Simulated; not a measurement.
Harmonic frequencies (cm⁻¹) at PBE0-D4/def2-TZVP from the program: 94, 125, 157, 167, 195, 226, 282, 312, 483, 530, 551, 568, 595, 632, 644, 792, 1139, 1154, 1177, 1403, 1410, 1412, 1419, 3031, 3033, 3127, 3131, 3146, 3147, 3866.

Each molecule was computed in one conformer, which needn't be the lowest.

Problem. Which molecule is it?
A. `[CH3][V]([CH3])(=[O])[OH]`
B. `[CH3][V](=[NH])([OH])[Cl]`
C. `[CH3][V](=[O])([OH])[OH]`
D. `[NH]=[V]([NH2])([NH2])[Cl]`

Solution. A.

Wall-clock times of runs on species here: PBE0-D4/def2-TZVP vibrational analysis (4 runs), 66 s to 3.2 min each. They ran on 4 threads of various AMD EPYC, Arm Neoverse and Intel Xeon processors. Shared hosts; development build.
